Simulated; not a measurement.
Results of a calculation; reference values are marked as such.
Dynamic dipole polarisability and lines of the astatine ion At6+, [Xe] 4f14 5d10 6s1. Code: a radial shooting solver on a logarithmic mesh with Libxc functionals. Model: scalar-relativistic Kohn-Sham, exchange-only LDA, spin-polarised, spherical densities, finite nucleus; open shells are filled with parallel spins first (spin-orbit coupling, left out, can overturn this in heavy ions); Fermi nuclear charge, rms radius of each element as measured or else 0.836 A^(1/3) + 0.57 fm. Time-dependent linear response with the Hartree and adiabatic exchange-only LDA kernel, continuum included through the Sternheimer equations, no spin-orbit coupling, so fine structure and intercombination lines are absent. Lines are the poles of the dipole polarisability below minus the highest occupied eigenvalue, found on a grid refined at the orbital gaps; the lowest seven at most are given, and weak or close lines can be missed. The first line takes the name of the lowest orbital gap if no other gap lies below it; otherwise a line is named after a gap within 0.6 % of it, if that gap stands alone.

photon energy (eV),alpha (bohr^3)
0,3.876
3.997,3.977
9.327,4.570
14.657,7.341
19.987,-6.940
25.317,0.4275
30.647,1.683
35.977,2.591
41.307,4.565
46.637,-4.686
51.967,1.284
57.297,2.805
62.626,4.503
67.956,11.89

Lines (eV, oscillator strength): 18.242 (67.97 nm, 6s-6p), f = 0.828; 42.916 (28.89 nm, unassigned), f = 0.0454; 45.242 (27.40 nm, unassigned), f = 1.17; 60.732 (20.41 nm, 6s-8p), f = 0.0410; 61.484 (20.17 nm, unassigned), f = 0.0165; 74.635 (16.61 nm, unassigned), f = 0.718. Higher lines, where found, are left out when the end of the mesh affects them. Those listed give 62 % of the static polarisability (sum of f/w^2). Orbital energy gaps for comparison: 6s-6p 17.639 eV; 5d-6p 43.242 eV; 5d-6p down 44.509 eV; 6s-7p 48.445 eV; 6s-8p 60.867 eV. At laser wavelengths: 1550 nm 3.880, 1064 nm 3.884, 780 nm 3.891, 532 nm 3.909, 355 nm 3.952, 266 nm 4.015, 193 nm 4.157 bohr^3.

The run behind this needed 23 s on one thread (processor not recorded).
